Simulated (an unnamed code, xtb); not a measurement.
One start, two levels: Al(Me)3 (intended: SMILES [CH3][Al]([CH3])[CH3]), every atom displaced at random, sigma 0.30 A.

```xyz
13

Al     0.0647    -0.0544    -0.5024
C      1.1908    -0.9837     0.2421
H      1.3819    -1.7502    -0.6843
H      0.5239    -2.4613     1.1107
H      2.4903    -0.8719     0.7631
C     -1.8962    -0.3942     0.4084
H     -2.3517    -0.8767    -0.8890
H     -2.9116    -0.1046     0.2781
H     -1.9857    -1.8345     0.3532
C      0.5558     1.7419    -0.3986
H     -0.1556     3.2982     0.1188
H      1.2314     2.2556    -1.4776
H      1.8622     2.0357     0.6773
```
Charge 0, spin multiplicity 1.

With GFN2-xTB (xtb) the first stationary point (minimum) lies 1395.0 kJ/mol below the start; the intended bonds are there; point group C3h.

Task: What does PBE0/def2-TZVP, restricted (unnamed code) give from the same start?

Result: The same connectivity: the first stationary point (minimum) lies 1551.6 kJ/mol below the start; the intended bonds are there; point group C1 as the run ended, though close to threefold symmetric.
Bonds (Å): Al1–C2 1.960, Al1–C6 1.960, Al1–C10 1.960, C2–H3 1.096, C2–H4 1.096, C2–H5 1.093, C6–H7 1.096, C6–H8 1.096, C6–H9 1.093, C10–H11 1.093, C10–H12 1.096, C10–H13 1.096; angles (°): C2–Al1–C6 120.0, C2–Al1–C10 120.0, C6–Al1–C10 120.0, Al1–C2–H3 110.8, Al1–C2–H4 111.0, Al1–C2–H5 113.5, H3–C2–H4 105.9, H3–C2–H5 107.6, H4–C2–H5 107.7, Al1–C6–H7 110.7, Al1–C6–H8 111.1, Al1–C6–H9 113.5, H7–C6–H8 105.9, H7–C6–H9 107.5 (the first ones only).  Bonds are judged by distance (1.2 times the sum of covalent radii, 1.32 for bridging hydrogen, 1.5 where pieces are held stiffly; atoms across a flat four-ring of two O, N, S or halogen bridges, and doubly bridged s-block atoms, are not joined).
